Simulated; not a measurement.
Species: the polonium ion Po77+. Configuration: [He] 2s2 2p3.

All-electron calculation, Dirac Kohn-Sham, relativistic LDA (MacDonald-Vosko exchange, VWN5 correlation), spin-unpolarised, spherical densities, finite nucleus; open shells fill j = l - 1/2 first; Fermi nuclear charge, rms radius 5.5628 fm. Program: a radial shooting solver on a logarithmic mesh with Libxc functionals.

Energy parts (eV):
part                      energy
total                 -336235.65
kinetic                422558.69
electron-nucleus      -771450.04
Hartree                 14772.40
exchange-correlation    -2116.70

Orbitals (lengths in bohr, moments of r in powers of bohr; r(max) is where P^2 peaks):
| orbital | occ. | eigenvalue (eV) | <r^2> | <r> | r(max) | small-component weight |
|---|---|---|---|---|---|---|
| 1s1/2 | 2 | -101228.4 | 0.0003374 | 0.01559 | 0.009525 | 1.03e-01 |
| 2s1/2 | 2 | -24617.32 | 0.004780 | 0.06320 | 0.05483 | 2.51e-02 |
| 2p1/2 | 2 | -24233.57 | 0.003307 | 0.05144 | 0.03972 | 2.50e-02 |
| 2p3/2 | 1 | -21636.96 | 0.004355 | 0.05998 | 0.04729 | 2.21e-02 |

The highest occupied level is 2p3/2 at -21637 eV. The density falls to 0.001 e/bohr^3 at r = 0.26 bohr. The electron density at the nucleus is 3.06e+06 e/bohr^3. For comparison, the ionisation energy in NIST's Atomic Spectra Database is 21860 eV (theoretical). In exact Kohn-Sham theory the highest level is minus the ionisation energy; the functional's error, spin-orbit coupling or QED terms that a run lacks, the filling of open shells and the uncertainty of a tabulated value can all part the two.

Beside tabulated values, note that spin-unpolarised runs miss the spin-polarisation part of the exchange energy of open shells.

Time and hardware: the run behind this took 0.03 s (wall time) on one thread (processor not recorded).
